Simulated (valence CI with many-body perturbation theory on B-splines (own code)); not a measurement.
Rg LXXII in three bases

Computed by relativistic CI+MBPT: four valence electrons over a frozen Dirac-Fock core [Kr], radial functions for each j: 7 s, 7 p, 8 d, 6 f, 4 g, 1 h, with the one-electron correlation potential Σ1 (screened to all orders), the two-electron term Σ2, the three-electron term Σ3, Breit, model QED; selected single and double excitations, second order for the rest, scaled by the run's own slope (own B-spline code, finite nucleus).

The last digits are not significant, and no measured levels were compared; by estimate large intervals hold to a few tenths of a per cent, small ones and those within an open d or f shell to about a per cent. The list stops below the first excitations out of the core. Only levels of the ground parity were solved; by the run's estimate the other parity begins above the list, which can be wrong where configurations are misplaced. The start configuration was taken from a lighter ion of the sequence.

The reference run has the lowest level (4d3/2^4) J=0 and an ionisation energy of 5445.48 eV. Its largest variational space holds 13845 state functions.

Levels are named by their leading jj configuration (3d3/2^4 stands for four electrons in 3d with j = 3/2), which in mixed levels can hold well under half, so a name can repeat and another be missing.

Changed runs:
A. basis 6 s, 6 p, 5 d, 5 f, 1 g
B. basis 5 s, 5 p, 4 d, 4 f

Excitation energies of the reference run in cm⁻¹, and shifts in cm⁻¹:

| Level | Reference | A | B |
| --- | --- | --- | --- |
| (4d3/2^3 4d5/2) J=1 | 1170600 | -270 | -569 |
| (4d3/2^3 4d5/2) J=4 | 1239990 | -22 | +243 |
| (4d3/2^3 4d5/2) J=2 | 1263380 | -72 | +508 |
| (4d3/2^3 4d5/2) J=3 | 1278540 | -54 | +553 |
| Ionisation energy (eV) | 5445.48 | -0.07 | -0.16 |

Run times: 3 timed runs behind this took 22 to 30 s of wall time each, on one thread of Arm Neoverse V2. The hosts were shared with other jobs, which can slow a run.
